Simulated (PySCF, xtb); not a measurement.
C5H7F, SMILES C(/C)=C\C(F)=C. One conformer was computed; it need not be the lowest.

Harmonic wavenumbers (cm⁻¹) from GFN2-xTB run with xtb 6.7.1 at its own minimum, in rising order: 104, 170, 172, 182, 359, 404, 544, 576, 695, 762, 855, 870, 927, 992, 993, 1030, 1130, 1241, 1270, 1294, 1379, 1399, 1470, 1478, 1675, 1686, 2997, 3013, 3041, 3068, 3083, 3136, 3175.

### Question
What does PySCF 2.14.0 with PBE-D3(BJ)/def2-SVP give at its own minimum? (An estimate is asked for; the answer gives what the named calculation found.)

### Answer
130, 176, 187, 216, 367, 416, 574, 593, 697, 793, 816, 854, 918, 954, 958, 1008, 1100, 1227, 1266, 1319, 1340, 1348, 1396, 1407, 1641, 1692, 2954, 3019, 3064, 3095, 3100, 3113, 3221. Paired by order, the mean absolute difference is 26 cm⁻¹ and the zero-point energies are 64.6 and 64.3 kcal/mol.
